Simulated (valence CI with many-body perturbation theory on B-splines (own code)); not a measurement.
**Lv94+: calculated level list**

Calculated by configuration interaction combined with many-body perturbation theory (CI+MBPT): four valence electrons over a frozen Dirac-Fock core [Ar], a basis of 7 s, 7 p, 8 d, 6 f, 4 g, 1 h functions for each j, with the one-electron correlation potential Σ1, the two-electron term Σ2, the three-electron term Σ3, Breit, model QED; selected CI, second order for the rest, scaled by the run's own slope (own B-spline code, finite nucleus).

The last digits are not significant, and no measured levels were compared; by estimate large intervals hold to a few tenths of a per cent, small ones and those within an open d or f shell to about a per cent. Excitations out of the core, of the other parity, are not computed and may begin above about 448 eV (a cautious bound); beyond it only levels of the ground parity were kept, without lifetimes. Only levels of the ground parity were solved; by the run's estimate the other parity begins above the list, which can be wrong where configurations are misplaced. The start configuration was taken from a lighter ion of the sequence.

Levels 1 to 5 of 5, with energies above the lowest level, (3d3/2^4) J=0. "Leading %" is the weight of the configuration and term that name the level; weights of strongly mixed levels are sums over their largest components and can fall short. In the jj column 3d3/2^4 stands for four electrons in 3d with j = 3/2.

```tsv
No.	Configuration	Term	J	E (× 10³ cm⁻¹)	Leading %	Leading jj	g
1	3d4	3P	0	0.00	62	3d3/2^4 (100 %)	
2	3d4	3P	1	4652.3	50	3d3/2^3 3d5/2 (100 %)	1.471
3	3d4	1G	4	4775.8	28	3d3/2^3 3d5/2 (100 %)	1.020
4	3d4	1D	2	4874.3	23	3d3/2^3 3d5/2 (100 %)	1.136
5	3d4	3F	3	4911.8	33	3d3/2^3 3d5/2 (100 %)	1.056
```

The ionisation energy to 3d3 2D_3/2 of the next ion comes out as 15386 eV. All 5 levels together are meant to be complete up to 3616.4 × 10³ cm⁻¹.

Run time: the calculation behind this took 17 s of wall time on one thread of Intel Xeon at 2.3 GHz. The host was shared, so the time is rough.
